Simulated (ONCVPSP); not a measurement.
Logarithmic derivatives: Cu (Z = 29), ONCV

ONCVPSP 4.0.1 input, shortened (lines: element, Z, core and valence counts, functional; n l f; lmax; l rc ep ncon nbas qcut; lloc lpopt rc5 dvloc0; l nproj debl; icmod fcfact rcfact), PBEsol, fully relativistic:

```
  Cu 29.00    3    5  -116133      upf
    1    0    2.00
    2    0    2.00
    2    1    6.00
    3    0    2.00
    3    1    6.00
    3    2   10.00
    4    0    0.75
    4    1    0.25
    2
    0    1.30    0.00    5    9    8.60
    1    1.15    0.00    4    7   13.20
    2    1.40    0.00    4    9   12.90
    4    4    0.80    1.00
    0    2    2.60
    1    2    2.50
    2    2    3.50
    0    0.00    0.00
```

Open shells are filled in proportion to 2j + 1.

The phase is arctan(r·R′/R) of the radial function R(r), unwrapped; energies in Ha, scanned from -6 to 5 Ha. A pole is an energy at which the radial function vanishes at the test radius. The pseudo phase is shifted by a multiple of π to meet the all-electron one at the reference energy, and phase errors are pseudo minus all-electron; the curves can meet again beyond the range given. Levels narrower than the energy grid can be missing from the lists of poles.

```csv
channel,radius (bohr),reference energy (Ha),"poles, all-electron","poles, pseudo",unbroken range about the reference energy with phases within 0.05 rad,phase error 1 Ha above the reference energy (rad)
s,1.32,-0.19,-3.82,-3.82,the whole range,-0.000
p3/2,1.16,-0.03,-1.55,-1.55,the whole range,+0.000
p1/2,1.16,-0.04,-1.69,-1.69,the whole range,+0.000
d5/2,1.42,-0.20,0.41,0.41,the whole range,+0.000
d3/2,1.42,-0.21,0.39,0.39,the whole range,+0.000
```

Phases in the d5/2 channel:

| E (Ha) | all-electron | pseudo |
| --- | --- | --- |
| -5.96 | 1.320 | 1.321 |
| -5.40 | 1.305 | 1.305 |
| -4.84 | 1.286 | 1.286 |
| -4.28 | 1.262 | 1.262 |
| -3.72 | 1.232 | 1.232 |
| -3.16 | 1.192 | 1.192 |
| -2.60 | 1.133 | 1.133 |
| -2.04 | 1.038 | 1.038 |
| -1.48 | 0.848 | 0.848 |
| -0.92 | 0.303 | 0.304 |
| -0.36 | -0.912 | -0.912 |
| 0.20 | -1.469 | -1.469 |
| 0.76 | -1.698 | -1.698 |
| 1.32 | -1.867 | -1.866 |
| 1.88 | -2.063 | -2.063 |
| 2.44 | -2.387 | -2.387 |
| 3.00 | -2.994 | -2.994 |
| 3.56 | -3.708 | -3.708 |
| 4.12 | -4.118 | -4.118 |
| 4.68 | -4.325 | -4.324 |

The ONCVPSP run behind this took 6.1 s (wall time) on one thread (processor not recorded).
